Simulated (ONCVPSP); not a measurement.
# Building the ONCV potential for francium (PBE, scalar-relativistic).

The input file (ONCVPSP 4.0.1):

```
# ATOM AND REFERENCE CONFIGURATION
# atsym  z   nc   nv     iexc    psfile
  Fr 87.00   13    3        4      upf
#
#   n    l    f
    1    0    2.00
    2    0    2.00
    2    1    6.00
    3    0    2.00
    3    1    6.00
    3    2   10.00
    4    0    2.00
    4    1    6.00
    4    2   10.00
    4    3   14.00
    5    0    2.00
    5    1    6.00
    5    2   10.00
    6    0    2.00
    6    1    6.00
    7    0    1.00
#
# PSEUDOPOTENTIAL AND OPTIMIZATION
# lmax
    2
#
#   l,   rc,      ep,       ncon, nbas, qcut
    0    3.15    0.00    5    8    3.00
    1    2.80    0.00    3    7    4.60
    2    2.45    0.34    4    8    3.40
#
# LOCAL POTENTIAL
# lloc, lpopt,  rc(5),   dvloc0
    2    5    2.45    0.00
#
# VANDERBILT-KLEINMAN-BYLANDER PROJECTORs
# l, nproj, debl
    0    2    2.20
    1    2    0.80
    2    0    1.20
#
# MODEL CORE CHARGE
# icmod, fcfact, rcfact
    1    0.65    0.00
#
# LOG DERIVATIVE ANALYSIS
# epsh1, epsh2, depsh
   -3.00    5.00    0.02
#
# OUTPUT GRID
# rlmax, drl
    6.00    0.01
#
# TEST CONFIGURATIONS
# ncnf
    4
# nvcnf
#   n    l    f
    3
    6    0    2.00
    6    1    6.00
    7    0    0.00
#
    3
    6    0    2.00
    6    1    6.00
    7    0    0.50
#
    4
    6    0    2.00
    6    1    6.00
    7    0    0.00
    7    1    1.00
#
    3
    6    0    1.00
    6    1    6.00
    7    0    1.00
#
```

Command:

```bash
oncvpsp.x < Fr.dat > Fr.out
```

Output (shortened: citation, most of the input echo, consistency checks and plot data are left out):

```
ONCVPSP  (Optimized Norm-Conservinng Vanderbilt PSeudopotential)
scalar-relativistic version 4.0.1

#   n    l    f        energy (Ha)
    1    0    2.00    -3.7271287E+03
    2    0    2.00    -6.8182246E+02
    2    1    6.00    -5.7606115E+02
    3    0    2.00    -1.6818515E+02
    3    1    6.00    -1.3839293E+02
    3    2   10.00    -1.1038571E+02
    4    0    2.00    -4.0691539E+01
    4    1    6.00    -3.0945180E+01
    4    2   10.00    -2.0409460E+01
    4    3   14.00    -8.9731875E+00
    5    0    2.00    -8.1504675E+00
    5    1    6.00    -5.2751474E+00
    5    2   10.00    -2.1175010E+00
    6    0    2.00    -1.0457281E+00
    6    1    6.00    -4.4863360E-01
    7    0    1.00    -7.9727382E-02

Reference configufation results
  iterations    25
  all-electron total energy (Ha)   -2.42585996D+04

Begin loop to  construct optimized pseudo wave functions
and semi-local pseudopoentials for all angular momenta

Calculating optimized projector #   1

 for l=   0

    Fraction of norm inside rc  0.977729
    Optimizing pswf for qcut=   3.00 a_B^-1,  ecut=   4.51 Ha
    Residual kinetic energy error=  7.20D-04 Ha

    Energy error per electron        Cutoff
         Ha          eV             Ha
         0.01000     0.27211        1.57
         0.00100     0.02721        4.16
         0.00010     0.00272       14.37
         0.00001     0.00027       17.55

Calculating optimized projector #   2

 for l=   0

    Fraction of norm inside rc  0.081687
    Optimizing pswf for qcut=   3.00 a_B^-1,  ecut=   4.51 Ha
    Residual kinetic energy error=  4.06D-04 Ha

    Energy error per electron        Cutoff
         Ha          eV             Ha
         0.01000     0.27211        1.18
         0.00100     0.02721        3.50
         0.00010     0.00272        8.70
         0.00001     0.00027       18.74

   Wellstate for l =  1  n =  7
     eigenvalue =   0.3514
     asymptotic potential =   0.8514
     half-point radius =  4.8657

Calculating optimized projector #   1

 for l=   1

    Fraction of norm inside rc  0.785520
    Optimizing pswf for qcut=   4.60 a_B^-1,  ecut=  10.59 Ha
    Residual kinetic energy error=  8.45D-07 Ha

    Energy error per electron        Cutoff
         Ha          eV             Ha
         0.01000     0.27211        2.45
         0.00100     0.02721        6.09
         0.00010     0.00272        7.96
         0.00001     0.00027        9.14

Calculating optimized projector #   2

 for l=   1

    Fraction of norm inside rc  0.176179
    Optimizing pswf for qcut=   4.60 a_B^-1,  ecut=  10.59 Ha
    Residual kinetic energy error=  2.84D-06 Ha

    Energy error per electron        Cutoff
         Ha          eV             Ha
         0.01000     0.27211        2.65
         0.00100     0.02721        6.62
         0.00010     0.00272        8.51
         0.00001     0.00027        9.89

   Wellstate for l =  2  n =  7
     eigenvalue =   0.3400
     asymptotic potential =   0.8400
     half-point radius =  8.2505

Calculating optimized projector #   1

 for l=   2

    Fraction of norm inside rc  0.135790
    Optimizing pswf for qcut=   3.40 a_B^-1,  ecut=   5.79 Ha
    Residual kinetic energy error=  7.41D-05 Ha

    Energy error per electron        Cutoff
         Ha          eV             Ha
         0.01000     0.27211        2.04
         0.00100     0.02721        2.91
         0.00010     0.00272        4.99
         0.00001     0.00027       12.44

Construct Vanderbilt / Kleinmman-Bylander projectors

B matrix Hermiticity error, ll=   0
   1   2    5.2474E-05

  Orthonormal projector coefficients  1.0716E+00 -5.1857E-01

B matrix Hermiticity error, ll=   1
   1   2    6.7102E-05

  Orthonormal projector coefficients  9.2857E-01 -3.7911E-01

Model core correction analysis
  based on d2Exc/dn_idn_j

d2excae - all-electron derivatives

   -2.249860D-02   -1.714235D-02   -8.988299D-04
   -1.720814D-02   -1.831885D-02   -8.965148D-04
   -1.039170D-03   -1.255890D-03   -3.072715D-04

d2excps - pseudofunction derivatives with no core correction

   -3.756680D-02   -2.118885D-02   -2.049064D-03
   -2.125868D-02   -2.023154D-02   -1.183651D-03
   -2.196485D-03   -1.558867D-03   -3.953226D-04

rms 2nd derivative error    5.439920E-03

Polynomial model core charge

d2excps - pseudofunction derivatives with core correction

   -1.772223D-02   -1.521059D-02   -6.910973D-04
   -1.527622D-02   -1.788935D-02   -8.242805D-04
   -8.314029D-04   -1.183633D-03   -2.942388D-04

rms 2nd derivative error    1.842678E-03

Pseudoatom total energy  -19.679910

Diagnostic tests using Vanderbilt-Kleinman-Bylander pseudopotentials
  1 or more projectors used as specified by nproj input data

   l    rcore       rmatch      e in        delta e   norm test  slope test

   0   3.1505775   3.2462358  -1.0457281   0.0000003   1.0001118   1.0001051
   0   3.1505775   3.2462358  -0.0797274   0.0000002   1.0000102   1.0000082

   1   2.8120855   2.8974666  -0.4486336   0.0000047   1.0000666   1.0000830
   1   2.8120855   2.8974666   0.3513664   0.0000036   1.0001437   1.0001437

   2   2.4506143   2.5250203   0.3400000   0.0000021   1.0000011   1.0000011

 Testing for bound ghosts
   n   l    E NL Schr. Eq   E Basis Diag.   E Cutoff

   1   0       -1.045728       -1.045727     26.73
   2   0       -0.079727       -0.068435     26.73

   2   1       -0.448629       -0.448607     28.19

 Testing for highly-localized positive-energy ghosts
       l    <radius>/rc     E Basis Diag.   E Cutoff

Test configuration 0

   n   l     f        eae           eps        diff
   1   0  2.0000-3727.12866020
   2   0  2.0000 -681.82246251
   2   1  6.0000 -576.06114820
   3   0  2.0000 -168.18515106
   3   1  6.0000 -138.39292918
   3   2 10.0000 -110.38571366
   4   0  2.0000  -40.69153879
   4   1  6.0000  -30.94518012
   4   2 10.0000  -20.40946043
   4   3 14.0000   -8.97318746
   5   0  2.0000   -8.15046751
   5   1  6.0000   -5.27514736
   5   2 10.0000   -2.11750101
   6   0  2.0000   -1.04572810   -1.04572779    3.08D-07
   6   1  6.0000   -0.44863360   -0.44862888    4.72D-06
   7   0  1.0000   -0.07972738   -0.07972715    2.31D-07

    Total energies and differences
      AE_ref= -2.42585996D+04  AE_tst= -2.42585996D+04  dif=  0.00D+00
      PS_ref= -1.96799101D+01  PS_tst= -1.96799101D+01  dif= -1.42D-14
      PSP excitation error=  1.42D-14

Test configuration 1

   n   l     f        eae           eps        diff
   1   0  2.0000-3727.32409134
   2   0  2.0000 -682.01783622
   2   1  6.0000 -576.25650501
   3   0  2.0000 -168.38054762
   3   1  6.0000 -138.58832229
   3   2 10.0000 -110.58110836
   4   0  2.0000  -40.88690573
   4   1  6.0000  -31.14053488
   4   2 10.0000  -20.60480503
   4   3 14.0000   -9.16852902
   5   0  2.0000   -8.34564629
   5   1  6.0000   -5.47022407
   5   2 10.0000   -2.31235274
   6   0  2.0000   -1.23991364   -1.24065399   -7.40D-04
   6   1  6.0000   -0.63997185   -0.63995073    2.11D-05

    Total energies and differences
      AE_ref= -2.42585996D+04  AE_tst= -2.42584513D+04  dif=  1.48D-01
      PS_ref= -1.96799101D+01  PS_tst= -1.95315827D+01  dif=  1.48D-01
      PSP excitation error= -3.81D-05

Test configuration 2

   n   l     f        eae           eps        diff
   1   0  2.0000-3727.22023978
   2   0  2.0000 -681.91402233
   2   1  6.0000 -576.15270152
   3   0  2.0000 -168.27672063
   3   1  6.0000 -138.48449747
   3   2 10.0000 -110.47728251
   4   0  2.0000  -40.78309841
   4   1  6.0000  -31.03673531
   4   2 10.0000  -20.50101194
   4   3 14.0000   -9.06473795
   5   0  2.0000   -8.24195977
   5   1  6.0000   -5.36660207
   5   2 10.0000   -2.20887286
   6   0  2.0000   -1.13689705   -1.13716227   -2.65D-04
   6   1  6.0000   -0.53878084   -0.53875903    2.18D-05
   7   0  0.5000   -0.14720391   -0.14722457   -2.07D-05

    Total energies and differences
      AE_ref= -2.42585996D+04  AE_tst= -2.42585432D+04  dif=  5.64D-02
      PS_ref= -1.96799101D+01  PS_tst= -1.96235373D+01  dif=  5.64D-02
      PSP excitation error= -8.14D-06

Test configuration 3

   n   l     f        eae           eps        diff
   1   0  2.0000-3727.18342859
   2   0  2.0000 -681.87724762
   2   1  6.0000 -576.11591103
   3   0  2.0000 -168.24000207
   3   1  6.0000 -138.44777689
   3   2 10.0000 -110.44056201
   4   0  2.0000  -40.74639883
   4   1  6.0000  -31.00003314
   4   2 10.0000  -20.46430839
   4   3 14.0000   -9.02803675
   5   0  2.0000   -8.20525668
   5   1  6.0000   -5.32986885
   5   2 10.0000   -2.17209042
   6   0  2.0000   -1.10025490   -1.10089095   -6.36D-04
   6   1  6.0000   -0.50129179   -0.50124968    4.21D-05
   7   1  1.0000   -0.04676825   -0.04676894   -6.88D-07

    Total energies and differences
      AE_ref= -2.42585996D+04  AE_tst= -2.42585406D+04  dif=  5.90D-02
      PS_ref= -1.96799101D+01  PS_tst= -1.96208476D+01  dif=  5.91D-02
      PSP excitation error= -1.90D-05

Test configuration 4

   n   l     f        eae           eps        diff
   1   0  2.0000-3727.55552944
   2   0  2.0000 -682.24652312
   2   1  6.0000 -576.48512674
   3   0  2.0000 -168.60891491
   3   1  6.0000 -138.81665944
   3   2 10.0000 -110.80939628
   4   0  2.0000  -41.11451776
   4   1  6.0000  -31.36793746
   4   2 10.0000  -20.83198665
   4   3 14.0000   -9.39558930
   5   0  2.0000   -8.56912105
   5   1  6.0000   -5.69197585
   5   2 10.0000   -2.52765260
   6   0  1.0000   -1.41137547   -1.43147683   -2.01D-02
   6   1  6.0000   -0.78066971   -0.78385888   -3.19D-03
   7   0  1.0000   -0.27794790   -0.27924732   -1.30D-03

    Total energies and differences
      AE_ref= -2.42585996D+04  AE_tst= -2.42573756D+04  dif=  1.22D+00
      PS_ref= -1.96799101D+01  PS_tst= -1.84460407D+01  dif=  1.23D+00
      PSP excitation error= -9.82D-03
```

The run took about 3.6 s on one core of a shared server CPU.
